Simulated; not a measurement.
Born–Oppenheimer molecular dynamics of ClFGeH$_{2}$ (5 atoms, charge 0, multiplicity 1). It starts at the highest image of a converged band. Of that band: Neighbouring images differ by up to 1.7 eV, so the band resolves the path poorly. A vibrational analysis at the climbing image gives one clearly imaginary mode, 1354i cm⁻¹: a first-order saddle point.

The calculation used RKS B3LYP-D4/def2-TZVP.

- ensemble: NVE (velocity Verlet)
- time step: 0.5 fs
- steps asked: 200
- starting velocities drawn for: 300 K
- seed: 11853

First frame:

```xyz
5
Properties=species:S:1:pos:R:3
Ge -0.268 0.057 0.344
H 0.983 -0.053 1.398
F 1.771 -0.039 0.366
H -0.556 1.194 -0.672
Cl -0.930 -1.706 -0.729
```

What does the run give?

The run went to its last step.

```yaml
steps_done: 200
time_covered: 100 fs
mean_temperature_over_the_second_half: 2855 K
spread_of_the_potential_energy_over_the_second_half: 115.3 meV per atom
mean_potential_energy_of_the_second_half_above_the_start: -198.3 meV per atom
```

The conserved energy stayed within 0.62 meV per atom of its start (net change -0.61 meV per atom), so the integration is sound. The kinetic energy rose, since the run started high on the potential surface and went downhill. A run of 0.1 ps of so small a system gives no equilibrium averages. The orbitals stay closed-shell, which can raise the energy where a bond breaks towards radicals; this wasn't checked here.

What happens to the structure?

Between its relaxed ends the band would form H2–F3 and break Ge1–H2, Ge1–F3. These pairs go: H2–F3 1.30 → 2.71 Å, Ge1–H2 1.64 → 1.52 Å, Ge1–F3 2.04 → 1.64 Å. In the last frame they stand as before the step (other bonds may differ from the relaxed reactants and products). It ends as one piece, ClFGeH2. Pairs count as bonded within 1.25 times the sum of covalent radii (0.12 Å more for H–H). Another seed would give other details.

How do temperature and energy run in time?


```csv
time (fs),T (K),potential energy less start (eV),conserved less start (meV/atom)
0.0,300,0.000,0.00
8.0,1211,-0.353,0.10
16.0,4982,-1.817,-0.37
24.0,3899,-1.396,-0.12
32.0,1569,-0.491,0.19
40.0,2926,-1.019,-0.06
48.0,5787,-2.130,-0.32
56.0,2269,-0.763,0.06
64.0,1242,-0.365,0.10
72.0,1397,-0.425,0.07
80.0,4647,-1.687,-0.24
88.0,4568,-1.656,-0.27
96.0,1174,-0.338,0.26
```

The run took 3.5 min on 4 threads of Arm Neoverse V2, with other jobs on the host, peak memory 0.27 GiB.
